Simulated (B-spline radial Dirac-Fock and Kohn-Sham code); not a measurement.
# The U atom: differential elastic cross section for electrons at 1 keV

These are calculated numbers from an atomic code on a B-spline grid; the model is relativistic (Dirac) partial waves in the static field of the Dirac-Fock atom with Furness-McCarthy exchange, without polarisation or absorption potentials.

The run's input, task.json:

```json
{"items": [{
  "Z": 92,
  "q": 0,
  "cfg": [[1, 0, 2], [2, 0, 2], [2, 1, 6], [3, 0, 2], [3, 1, 6], [3, 2, 10], [4, 0, 2], [4, 1, 6], [4, 2, 10], [4, 3, 14], [5, 0, 2], [5, 1, 6], [5, 2, 10], [5, 3, 3], [6, 0, 2], [6, 1, 6], [6, 2, 1], [7, 0, 2]],
  "A": 238,
  "rrms": 5.8571,
  "do": "elastic",
  "energies": [[1000, 0]],
  "theta": [0, 1, 2, 3, 5, 7, 10, 15, 20, 25, 30, 40, 50, 60, 70, 80, 90, 100, 110, 120, 130, 140, 150, 160, 170, 180]
}]}
```

Command: `python xray2_run.py task.json out`

```
θ (°)  dσ/dΩ (a₀²/sr)  Sherman function
    0             429             0.000
    1             403             0.000
    2             338             0.000
    3             258             0.000
    5             128             0.000
    7            62.3             0.000
   10            24.5            -0.001
   15            7.40            -0.006
   20            3.24            -0.013
   25            1.73            -0.010
   30            1.07             0.013
   40           0.621             0.068
   50           0.339             0.038
   60           0.111            -0.196
   70           0.127            -0.129
   80           0.248             0.073
   90           0.197             0.188
  100          0.0319             0.544
  110          0.0461            -0.459
  120           0.263            -0.164
  130           0.358            -0.101
  140           0.170            -0.098
  150          0.0153            -0.360
  160           0.288            -0.020
  170           0.864            -0.007
  180            1.17             0.000
```

**Question.** What integrated cross sections go with this distribution?

**Answer.** The total elastic cross section is 15.6 a₀², the first transport cross section 2.78 a₀² and the second, weighted with (3/2) sin²θ, 2.95 a₀². The mean deflection is ⟨1 − cos θ⟩ = 0.179, and 7.4 % of the collisions scatter beyond 90°.

On this grid of angles the cross section has minima near 60°, 100°, 150°, from interference among the few low partial waves with large phase shifts.
